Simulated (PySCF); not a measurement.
PySCF input (M06-2X/def2-TZVPD):

```python
from pyscf import gto, scf, dft

mol = gto.M(
    atom='''
    Li   -0.00000000   -0.00000000   -1.71438741
    Cl    0.00000000    0.00000000    0.30253895
    ''',
    basis='def2-tzvpd',
    charge=-1,
    spin=1,
    symmetry='C2v',
    verbose=4,
)

mf = dft.UKS(mol, xc='m062x').density_fit(auxbasis='def2-universal-jkfit')
mf.grids.level = 4
mf.conv_tol = 1e-9
mf.max_cycle = 100
mf.max_memory = 1500
mf.kernel()
if not mf.converged:
    mf = mf.newton()
    mf.kernel(mf.make_rdm1())
mf.analyze()
```

Output:

```
PySCF version 2.14.0

[INPUT] verbose = 4
[INPUT] num. atoms = 2
[INPUT] num. electrons = 21
[INPUT] charge = -1
[INPUT] spin (= nelec alpha-beta = 2S) = 1
[INPUT] symmetry C2v subgroup None
[INPUT] Mole.unit = angstrom
[INPUT] Symbol           X                Y                Z      unit          X                Y                Z       unit  Magmom
[INPUT]  1 Li     0.000000000000   0.000000000000  -1.714387410000 AA    0.000000000000   0.000000000000  -3.239722676302 Bohr   0.0
[INPUT]  2 Cl     0.000000000000   0.000000000000   0.302538950000 AA    0.000000000000   0.000000000000   0.571715757513 Bohr   0.0

nuclear repulsion = 13.3807749713381
point group symmetry = Coov, use subgroup C2v
symmetry origin: [ 0.00000000e+00  0.00000000e+00 -7.55890461e-09]
symmetry axis x: [1. 0. 0.]
symmetry axis y: [0. 1. 0.]
symmetry axis z: [0. 0. 1.]
num. orbitals of irrep A1 = 29
num. orbitals of irrep A2 = 4
num. orbitals of irrep B1 = 15
num. orbitals of irrep B2 = 15
number of shells = 25
number of NR pGTOs = 95
number of NR cGTOs = 63
basis = def2-tzvpd
ecp = {}

******** <class 'pyscf.df.df_jk.DFSymAdaptedUKS'> ********
method = DFSymAdaptedUKS
initial guess = minao
damping factor = 0
level_shift factor = 0
DIIS = <class 'pyscf.scf.diis.CDIIS'>
diis_start_cycle = 1
diis_space = 8
diis_damp = 0
SCF conv_tol = 1e-09
SCF conv_tol_grad = None
SCF max_cycles = 100
direct_scf = False
number electrons alpha = 11  beta = 10
XC library pyscf.dft.libxc version 7.1.2
    S. Lehtola, C. Steigemann, M. J. T. Oliveira, and M. A. L. Marques,  SoftwareX 7, 1–5 (2018)
XC functionals = m062x
    Y. Zhao and D. G. Truhlar,  Theor. Chem. Acc. 120, 215 (2008)
    Y. Zhao and D. G. Truhlar,  Theor. Chem. Acc. 120, 215 (2008)
radial grids:
    Treutler-Ahlrichs [JCP 102, 346 (1995); DOI:10.1063/1.469408] (M4) radial grids

becke partition: Becke, JCP 88, 2547 (1988); DOI:10.1063/1.454033
pruning grids: <function nwchem_prune>
grids dens level: 4
symmetrized grids: C2v
atomic radii adjust function: <function treutler_atomic_radii_adjust>
small_rho_cutoff = 0
Freeze 0 electrons in irreps []
    21 free electrons in irreps A1 A2 B1 B2
Set gradient conv threshold to 3.16228e-05
[...]
beta  HOMO (B1) = -0.171235369172585  LUMO (A1) = 0.105893821908779
  HOMO = 0.0210148752665  LUMO = 0.105893821909  gap/eV = 2.30967
Extra cycle  E= -467.809452189147  delta_E= -4.68e-11  |g|= 1.83e-06  |ddm|= 5.86e-05
converged SCF energy = -467.809452189147  <S^2> = 0.75039032  2S+1 = 2.0003903
**** SCF Summaries ****
Total Energy =                        -467.809452189146782
Nuclear Repulsion Energy =              13.380774971338074
One-electron Energy =                 -676.845939198911083
Two-electron Energy =                  195.655712038426202
Two-electron Coulomb Energy =          225.966183297736677
DFT Exchange-Correlation Energy =      -30.310471259310479
HOMO-LUMO gap [eV] =                     2.309673782054762
Wave-function symmetry = A1
alpha occupancy for each irrep:     A1   A2   B1   B2
                                     7    0    2    2
beta  occupancy for each irrep:     A1   A2   B1   B2
                                     6    0    2    2
**** MO energy ****
alpha MO #1 (A1 #1), energy= -102.397477823948 occ= 1
alpha MO #2 (A1 #2), energy= -9.56149487118341 occ= 1
alpha MO #3 (A1 #3), energy= -7.28041038796689 occ= 1
alpha MO #4 (B1 #1), energy= -7.28022042835968 occ= 1
alpha MO #5 (B2 #1), energy= -7.28022042835969 occ= 1
alpha MO #6 (A1 #4), energy= -1.98229896277494 occ= 1
alpha MO #7 (A1 #5), energy= -0.6655716559201 occ= 1
alpha MO #8 (A1 #6), energy= -0.193537575341836 occ= 1
alpha MO #9 (B1 #2), energy= -0.171772075055353 occ= 1
alpha MO #10 (B2 #2), energy= -0.171772075055355 occ= 1
alpha MO #11 (A1 #7), energy= 0.0210148752664736 occ= 1
alpha MO #12 (B1 #3), energy= 0.125755069487802 occ= 0
alpha MO #13 (B2 #3), energy= 0.125755069487804 occ= 0
alpha MO #14 (A1 #8), energy= 0.13590669766818 occ= 0
alpha MO #15 (A1 #9), energy= 0.171429305928754 occ= 0
alpha MO #16 (B1 #4), energy= 0.211273750140457 occ= 0
alpha MO #17 (B2 #4), energy= 0.211273750140457 occ= 0
alpha MO #18 (A1 #10), energy= 0.225865935350981 occ= 0
alpha MO #19 (B1 #5), energy= 0.22838326169305 occ= 0
alpha MO #20 (B2 #5), energy= 0.22838326169305 occ= 0
alpha MO #21 (A1 #11), energy= 0.315565376131566 occ= 0
alpha MO #22 (A1 #12), energy= 0.373238719722839 occ= 0
alpha MO #23 (A1 #13), energy= 0.373918643016951 occ= 0
alpha MO #24 (A2 #1), energy= 0.373919846704966 occ= 0
alpha MO #25 (B1 #6), energy= 0.411528191210516 occ= 0
alpha MO #26 (B2 #6), energy= 0.411528191210513 occ= 0
alpha MO #27 (A1 #14), energy= 0.429397399500701 occ= 0
alpha MO #28 (B1 #7), energy= 0.692592354487312 occ= 0
alpha MO #29 (B2 #7), energy= 0.692592354487312 occ= 0
alpha MO #30 (A1 #15), energy= 0.722453873056139 occ= 0
alpha MO #31 (B1 #8), energy= 0.745060115400374 occ= 0
alpha MO #32 (B2 #8), energy= 0.745060115400374 occ= 0
alpha MO #33 (A1 #16), energy= 0.848055208498913 occ= 0
alpha MO #34 (A2 #2), energy= 0.848064049660638 occ= 0
alpha MO #35 (A1 #17), energy= 0.86169975659626 occ= 0
alpha MO #36 (B1 #9), energy= 0.87126252926352 occ= 0
alpha MO #37 (B2 #9), energy= 0.871262529263515 occ= 0
alpha MO #38 (A1 #18), energy= 1.01033398633938 occ= 0
alpha MO #39 (A1 #19), energy= 1.19806151485423 occ= 0
alpha MO #40 (A1 #20), energy= 1.6625038410964 occ= 0
alpha MO #41 (A2 #3), energy= 2.16291111383068 occ= 0
alpha MO #42 (A1 #21), energy= 2.16299070456812 occ= 0
alpha MO #43 (B1 #10), energy= 2.18465661995059 occ= 0
alpha MO #44 (B2 #10), energy= 2.18465661995059 occ= 0
alpha MO #45 (A1 #22), energy= 2.23166646144564 occ= 0
alpha MO #46 (A1 #23), energy= 2.3377320408134 occ= 0
alpha MO #47 (A2 #4), energy= 2.33776267210586 occ= 0
alpha MO #48 (B1 #11), energy= 2.34612615837102 occ= 0
alpha MO #49 (B2 #11), energy= 2.34612615837102 occ= 0
alpha MO #50 (B1 #12), energy= 2.34731620550526 occ= 0
alpha MO #51 (B2 #12), energy= 2.34731620550526 occ= 0
alpha MO #52 (B1 #13), energy= 2.52426524925936 occ= 0
alpha MO #53 (B2 #13), energy= 2.52426524925935 occ= 0
alpha MO #54 (A1 #24), energy= 2.59689435722064 occ= 0
alpha MO #55 (A1 #25), energy= 2.66024189486797 occ= 0
alpha MO #56 (B1 #14), energy= 6.11452252589644 occ= 0
alpha MO #57 (B2 #14), energy= 6.11452252589643 occ= 0
alpha MO #58 (A1 #26), energy= 6.29394854571181 occ= 0
alpha MO #59 (B1 #15), energy= 11.0693208644815 occ= 0
alpha MO #60 (B2 #15), energy= 11.0693208644815 occ= 0
alpha MO #61 (A1 #27), energy= 11.1608357354922 occ= 0
alpha MO #62 (A1 #28), energy= 14.2574075086478 occ= 0
alpha MO #63 (A1 #29), energy= 25.0917821834667 occ= 0
beta  MO #1 (A1 #1), energy= -102.397139645655 occ= 1
beta  MO #2 (A1 #2), energy= -9.56131461484666 occ= 1
beta  MO #3 (A1 #3), energy= -7.27995417811779 occ= 1
beta  MO #4 (B1 #1), energy= -7.27994993289046 occ= 1
beta  MO #5 (B2 #1), energy= -7.27994993289047 occ= 1
beta  MO #6 (A1 #4), energy= -1.98074849059509 occ= 1
beta  MO #7 (A1 #5), energy= -0.664172020342175 occ= 1
beta  MO #8 (A1 #6), energy= -0.192636148735897 occ= 1
beta  MO #9 (B1 #2), energy= -0.171235369172585 occ= 1
beta  MO #10 (B2 #2), energy= -0.171235369172585 occ= 1
beta  MO #11 (A1 #7), energy= 0.105893821908779 occ= 0
beta  MO #12 (A1 #8), energy= 0.157109038857779 occ= 0
beta  MO #13 (B1 #3), energy= 0.157872696693788 occ= 0
beta  MO #14 (B2 #3), energy= 0.157872696693794 occ= 0
beta  MO #15 (B1 #4), energy= 0.188693236065044 occ= 0
beta  MO #16 (B2 #4), energy= 0.18869323606504 occ= 0
beta  MO #17 (A1 #9), energy= 0.221946195006186 occ= 0
beta  MO #18 (B1 #5), energy= 0.281512247046622 occ= 0
beta  MO #19 (B2 #5), energy= 0.281512247046638 occ= 0
beta  MO #20 (A1 #10), energy= 0.335036790824398 occ= 0
beta  MO #21 (A1 #11), energy= 0.339435983247925 occ= 0
beta  MO #22 (A1 #12), energy= 0.368101266529667 occ= 0
beta  MO #23 (A2 #1), energy= 0.368102251518672 occ= 0
beta  MO #24 (B1 #6), energy= 0.405284277610495 occ= 0
beta  MO #25 (B2 #6), energy= 0.405284277610493 occ= 0
beta  MO #26 (A1 #13), energy= 0.42368354691402 occ= 0
beta  MO #27 (A1 #14), energy= 0.464852267231329 occ= 0
beta  MO #28 (B1 #7), energy= 0.681977338641358 occ= 0
beta  MO #29 (B2 #7), energy= 0.681977338641362 occ= 0
beta  MO #30 (A1 #15), energy= 0.728794915873785 occ= 0
beta  MO #31 (B1 #8), energy= 0.734182070687702 occ= 0
beta  MO #32 (B2 #8), energy= 0.734182070687705 occ= 0
beta  MO #33 (A1 #16), energy= 0.846339134459527 occ= 0
beta  MO #34 (A2 #2), energy= 0.84634793581838 occ= 0
beta  MO #35 (A1 #17), energy= 0.868506508856956 occ= 0
beta  MO #36 (B1 #9), energy= 0.873028343468752 occ= 0
beta  MO #37 (B2 #9), energy= 0.873028343468746 occ= 0
beta  MO #38 (A1 #18), energy= 1.00367131276193 occ= 0
beta  MO #39 (A1 #19), energy= 1.2009169140566 occ= 0
[...]
```

This state (charge -1, doublet) is run at the relaxed geometry of the species with charge 0 and multiplicity 1.
